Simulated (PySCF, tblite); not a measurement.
Isomers of C6H8FNO2, one GFN2-xTB conformer each. Single-point energies are computed at PBE0/pcSseg-1 (PySCF, gas phase, no added dispersion term), electronic only.

Question: Rank them by PBE0/pcSseg-1 energy, lowest first (kcal/mol).
A. `[CH3:1][O:2][CH2:3][CH2:4][C@@:5]1([C:6]#[N:7])[O:8][C@@H:9]1[F:10]` with C1–O2–C3–C4 81°, O2–C3–C4–C5 65°, C3–C4–C5–C6 77°
B. `[NH2:1][C:2](=[O:3])[C:4]1=[CH:5][C@@H:6]([F:7])[CH2:8][O:9][CH2:10]1` with H–N1–C2–O3 2° and 173°, N1–C2–C4–C5 -40°, C4–C5–C6–F7 -113°, C5–C6–C8–O9 -39°, C6–C8–O9–C10 62°, C8–O9–C10–C4 -52°
C. `[CH3:1][O:2][CH2:3][C@@:4]1([C:5]#[N:6])[CH2:7][C@H:8]([F:9])[O:10]1` with C1–O2–C3–C4 -171°, O2–C3–C4–C5 -168°
D. `[CH3:1][O:2][CH2:3][C@@:4]1([C:5]#[N:6])[O:7][C@H:8]1[CH2:9][F:10]` with C1–O2–C3–C4 -172°, O2–C3–C4–C5 85°, O7–C8–C9–F10 -120°
E. `[CH3:1][C@@:2]1([F:3])[CH2:4][O:5][C@H:6]([C:7]#[N:8])[CH2:9][O:10]1` with C1–C2–C4–O5 172°, C2–C4–O5–C6 -53°, C4–O5–C6–C7 179°, O5–C6–C9–O10 -59°
F. `[CH3:1][O:2][CH2:3][C@@:4]1([CH2:5][C:6]#[N:7])[O:8][C@@H:9]1[F:10]` with C1–O2–C3–C4 -178°, O2–C3–C4–C5 66°, C3–C4–C5–C6 61°

Answer: B (0.0), E (14.8), C (36.5), F (39.1), A (45.6), D (52.8).

As drawn, the lowest has a C=O bond, an N–H bond and a C(=O)–N unit, which the highest lacks; the highest has a three-membered ring and a C≡N group, which the lowest lacks. GFN2-xTB itself gives, in the same order: 0.0, 10.7, 32.7, 32.0, 37.4, 39.8. Both levels put the same isomer lowest; measured from each level's own lowest isomer, the values differ by up to 13.0 kcal/mol (COC[C@@]1(C#N)O[C@H]1CF: 39.8 against 52.8).

Q: Which frontier levels, dipoles and rotational constants go with these structures?

A: 
```
                   SMILES  HOMO (eV, PBE0/pcSseg-1)  LUMO (eV)  dipole (D)       A, B, C (MHz)
  NC(=O)C1=C[C@@H](F)COC1                     -7.49      -1.16        2.59  2476, 907.5, 720.7
C[C@@]1(F)CO[C@H](C#N)CO1                     -8.01       0.03        4.55  3287, 847.2, 797.1
COC[C@@]1(C#N)C[C@H](F)O1                     -8.24      -0.07        5.36   1787, 1026, 729.4
 COC[C@@]1(CC#N)O[C@@H]1F                     -8.11       0.74        4.41   1377, 1126, 725.4
 COCC[C@@]1(C#N)O[C@@H]1F                     -8.10      -0.20        5.76  1897, 963.6, 797.8
  COC[C@@]1(C#N)O[C@H]1CF                     -8.30      -0.25        4.67   1383, 1064, 697.5
```

Q: What happens when harmonic zero-point energies from GFN2-xTB frequencies are added?

A: 
| SMILES | ZPE (kcal/mol) | electronic (kcal/mol) | with ZPE (kcal/mol) |
| --- | --- | --- | --- |
| NC(=O)C1=C[C@@H](F)COC1 | 85.0 | 0.0 | 0.0 |
| C[C@@]1(F)CO[C@H](C#N)CO1 | 84.9 | 14.8 | 14.7 |
| COC[C@@]1(C#N)C[C@H](F)O1 | 84.2 | 36.5 | 35.7 |
| COC[C@@]1(CC#N)O[C@@H]1F | 83.8 | 39.1 | 37.8 |
| COCC[C@@]1(C#N)O[C@@H]1F | 84.1 | 45.6 | 44.7 |
| COC[C@@]1(C#N)O[C@H]1CF | 83.7 | 52.8 | 51.5 |

The zero-point energies span 1.3 kcal/mol. The order is unchanged.

Wall times with 18 atoms in the input, where recorded: PBE0/pcSseg-1 NMR shielding in PySCF (6 runs), 28 to 46 s each. They ran on one thread of Arm Neoverse V1 or Arm Neoverse V2 (where recorded). Some hosts were shared with other jobs, which can slow a run.
